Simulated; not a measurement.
Computed with an electronic-structure code on PBE0-D4/def2-TZVP structures; ΔE is electronic, products minus reactants. CBS: MP2 limit from def2 TZ/QZ plus the TZ coupled-cluster correction, frozen cores. This one scheme is used for every species. Functionals use def2-TZVPP. B3LYP here is the variant with VWN-RPA as its local correlation; programs differ in this. For Ge outer-core shells are correlated without core-valence functions, which leaves a few kJ/mol of doubt a bond. Scalar relativity is left out up to krypton. Each species was taken in one conformer, which may not be the lowest.

Reaction (cleavage of the Ge–B bond): `C[BH][GeH2][Cl]` + `N[SiH](F)Cl` → `F[SiH](Cl)[NH][GeH2][Cl]` + `BC`

```json
{"level": "PBE-D4", "ΔE (kJ/mol)": "-5.9", "difference from CCSD(T)/CBS": "13.5"}
{"level": "r2SCAN-D4", "ΔE (kJ/mol)": "-13.4", "difference from CCSD(T)/CBS": "6.0"}
{"level": "PBE0-D4", "ΔE (kJ/mol)": "-10.7", "difference from CCSD(T)/CBS": "8.7"}
{"level": "B3LYP-D4", "ΔE (kJ/mol)": "-18.5", "difference from CCSD(T)/CBS": "0.9"}
{"level": "B2PLYP", "ΔE (kJ/mol)": "-19.6", "difference from CCSD(T)/CBS": "-0.2"}
{"level": "r2SCAN", "ΔE (kJ/mol)": "-12.2", "difference from CCSD(T)/CBS": "7.2"}
{"level": "HF/def2-TZVPP", "ΔE (kJ/mol)": "-30.7", "difference from CCSD(T)/CBS": "-11.3"}
{"level": "CCSD/def2-TZVPP", "ΔE (kJ/mol)": "-22.9", "difference from CCSD(T)/CBS": "-3.5"}
{"level": "MP2/CBS(def2)", "ΔE (kJ/mol)": "-24.6", "difference from CCSD(T)/CBS": "-5.2"}
{"level": "CCSD/CBS(def2)", "ΔE (kJ/mol)": "-19.0", "difference from CCSD(T)/CBS": "0.4"}
{"level": "CCSD(T)/CBS", "ΔE (kJ/mol)": "-19.4", "difference from CCSD(T)/CBS": "0"}
```

Largest T1 diagnostic among the species: 0.011.

The D4 term adds −6.7 kJ/mol with B3LYP and −3.9 kJ/mol with PBE0; it sums over pairs of atoms, weighted by their polarisabilities, and B3LYP, whose exchange is more repulsive, gets the larger term. From PBE to PBE0 (25 % exact exchange), in def2-TZVPP and without D4, ΔE moves by −5.1 kJ/mol.

CCSD(T)/CBS has its own doubt, a few kJ/mol and more with outer-core shells, so smaller differences from it don't rank the levels.

Wall times of runs on species here (7 to 10 atoms): PBE-D4/def2-TZVPP single point (4 runs), 1.5 to 4.1 s each on 2 to 4 threads, plus one NVIDIA H100 GPU for one of the runs; B3LYP-D4/def2-TZVPP single point (4 runs), 2.4 to 6.5 s each on 2 to 4 threads, plus one NVIDIA H100 GPU for one of the runs; PBE0-D4/def2-TZVP relaxation (4 runs), 12 to 86 s each on 2 to 4 threads, plus one NVIDIA H100 GPU for one of the runs; PBE0-D4/def2-TZVP vibrational analysis (2 runs), 38 s to 2.3 min each on 2 threads. They ran on AMD EPYC 7R13 or Arm Neoverse V2 (where recorded). Some hosts and some GPUs were shared, so the times are rough. The program was a development build.
